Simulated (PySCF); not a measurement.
## Successive ionisation energies of meitnerium

Calculated with PySCF 2.14, two-component X2C-1e (Gaussian nucleus, no Breit or QED terms), each ion in its own even-tempered basis; GMP2 freezes the deep shells of the larger ions and drops the highest virtual spinors; eV.

| ion | configuration | GHF (screened spin-orbit) | GMP2 (screened spin-orbit) | NIST | kind |
| --- | --- | --- | --- | --- | --- |
| Mt⁷⁵⁺ | [Ar] 3d10 4s2 4p4 | 6021.7 | 6022.6 | 6030 ± 100 | theoretical |
| Mt⁷⁶⁺ | [Ar] 3d10 4s2 4p3 | 6116.5 | 6117.4 | 6130 ± 110 | theoretical |
| Mt⁷⁷⁺ | [Ar] 3d10 4s2 4p2 | 7012.8 | 7014.3 | 7030 ± 120 | theoretical |
| Mt⁷⁸⁺ | [Ar] 3d10 4s2 4p1 | 7126.7 | 7127.1 | 7150 ± 120 | theoretical |
| Mt⁷⁹⁺ | [Ar] 3d10 4s2 | 7387.6 | 7390.8 | 7430 ± 140 | theoretical |
| Mt⁸⁰⁺ | [Ar] 3d10 4s1 | 7503.6 | 7505.1 | 7550 ± 150 | theoretical |
| Mt⁸¹⁺ | [Ar] 3d10 | 11464.7 | 11466.2 | 11460 ± 160 | theoretical |
| Mt⁸²⁺ | [Ar] 3d9 | 11667.1 | 11668.6 | 11660 ± 170 | theoretical |
| Mt⁸³⁺ | [Ar] 3d8 | 11880.3 | 11881.5 | 11870 ± 190 | theoretical |
| Mt⁸⁴⁺ | [Ar] 3d7 | 12107.5 | 12107.8 | 12100 ± 200 | theoretical |
| Mt⁸⁵⁺ | [Ar] 3d6 | 12323.7 | 12323.6 | 12320 ± 220 | theoretical |
| Mt⁸⁶⁺ | [Ar] 3d5 | 12533.5 | 12533.4 | 12530 ± 240 | theoretical |

(1) Where is the largest relative jump?

## Answers

(1) From Mt⁸⁰⁺ to Mt⁸¹⁺: 7505.1 to 11466.2 eV, where the electron removed from [Ar] 3d10 comes from a deeper shell or subshell.
